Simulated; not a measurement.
Program: an electronic-structure code. Geometries: PBE0-D4/def2-TZVP. ΔE: electronic, gas phase. CBS: MP2 limit from def2 TZ/QZ plus the TZ coupled-cluster correction, frozen cores. This one scheme is used for every species. Functionals use def2-TZVPP. B3LYP here is the variant with VWN-RPA as its local correlation; programs differ in this. Each species was taken in one conformer, which may not be the lowest.

Reaction (substitution at a C–S bond): `OC(S)O[SiH3]` + NH₃ → `NC(O)O[SiH3]` + H₂S

```csv
level,ΔE (kcal/mol),difference from CCSD(T)/CBS
r2SCAN-D4,-4.7,-0.2
B3LYP-D4,-4.6,-0.1
ωB97M-V,-5.2,-0.7
PBE,-4.0,0.5
PBE0,-5.2,-0.7
MP2/def2-TZVPP,-4.7,-0.2
SCS-MP2/def2-TZVPP,-5.5,-1.0
CCSD/def2-TZVPP,-6.7,-2.2
HF/CBS(def2),-9.4,-4.9
CCSD/CBS(def2),-5.4,-0.9
CCSD(T)/CBS,-4.5,0
```

Largest T1 diagnostic among the species: 0.012.

In def2-TZVPP, CCSD(T) changes the Hartree–Fock value by +3.7 kcal/mol (the triples alone add +0.9 kcal/mol) and MP2 changes it by +4.9 kcal/mol. From PBE to PBE0 (25 % exact exchange), in def2-TZVPP and without D4, ΔE moves by −1.3 kcal/mol. The D4 term adds +1.2 kcal/mol with B3LYP and +0.6 kcal/mol with PBE0; it sums over pairs of atoms, weighted by their polarisabilities, and B3LYP, whose exchange is more repulsive, gets the larger term.

CCSD(T)/CBS has its own doubt, a few kJ/mol and more with outer-core shells, so smaller differences from it don't rank the levels.

Wall-clock times of runs on species here (3 to 12 atoms): B97M-V/def2-TZVPP single point (3 runs), 0.55 to 7 s each; CCSD(T)/def2-TZVPP single point (4 runs), 0.3 s to 2.8 min each. They ran on 2 to 4 threads of various AMD EPYC and Arm Neoverse processors (where recorded). Some hosts were shared, so the times are rough. The program was a development build.
